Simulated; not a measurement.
Reactions of `CC(C)(C)[NH][In]([Cl])[Cl]`.

Calculated with an electronic-structure code (gas phase, PBE0-D4/def2-TZVP geometries, no zero-point term in ΔE). CCSD(T)/CBS is the MP2 limit (def2-TZVPP, def2-QZVPP) plus CCSD(T) − MP2 in def2-TZVPP, frozen cores. This one scheme is used for every species. Functionals use def2-TZVPP. def2 core potentials past Kr. For In outer-core shells are correlated without core-valence functions, which leaves a few kJ/mol of doubt a bond. One conformer a species, not always the lowest.

```json
{"reaction": "`CC(C)(C)[NH][In]([Cl])[Cl]` + H₂ → `CC(C)[NH][In]([Cl])[Cl]` + CH₄", "MP2/CBS(def2) (eV)": "-0.48", "ωB97X-V (eV)": "-0.60"}
{"reaction": "`CC(C)(C)[NH][In]([Cl])[Cl]` + `F[SiH](F)S` → `CS[SiH](F)F` + `CC(C)[NH][In]([Cl])[Cl]`", "MP2/CBS(def2) (eV)": "0.28", "ωB97X-V (eV)": "0.22"}
{"reaction": "`CC(C)(C)[NH][In]([Cl])[Cl]` + H–F → `[F][In]([Cl])[Cl]` + tert-butylamine", "MP2/CBS(def2) (eV)": "-0.09", "ωB97X-V (eV)": "-0.39"}
{"reaction": "`CC(C)(C)[NH][In]([Cl])[Cl]` + `OCCCF` → `COCCCF` + `CC(C)[NH][In]([Cl])[Cl]`", "MP2/CBS(def2) (eV)": "0.63", "ωB97X-V (eV)": "0.46"}
{"reaction": "`CC(C)(C)[NH][In]([Cl])[Cl]` + `[SiH3]N[SiH3]` → `[SiH3][N]([SiH3])[In]([Cl])[Cl]` + tert-butylamine", "MP2/CBS(def2) (eV)": "-0.10", "ωB97X-V (eV)": "-0.09"}
```

**Question.** Give the CCSD(T)/CBS values in the same order. (An estimate is asked.)

**Answer.** The calculation gave: -0.55, 0.26, -0.19, 0.56, -0.11 eV.

Largest T1 diagnostic: 0.014, for `[F][In]([Cl])[Cl]`.

Wall-clock times of runs on species here (2 to 18 atoms): PBE0-D4/def2-TZVPP single point (13 runs), 0.05 to 12 s each on 2 to 8 threads, plus one NVIDIA H100 GPU for 3 of the runs; PBE0-D4/def2-TZVP vibrational analysis (11 runs), 0.15 s to 5.1 min each on 2 to 8 threads, plus one NVIDIA H100 GPU for 2 of the runs. They ran on various AMD EPYC and Arm Neoverse processors (where recorded). Some hosts and some GPUs were shared with other jobs. The program was a development build.
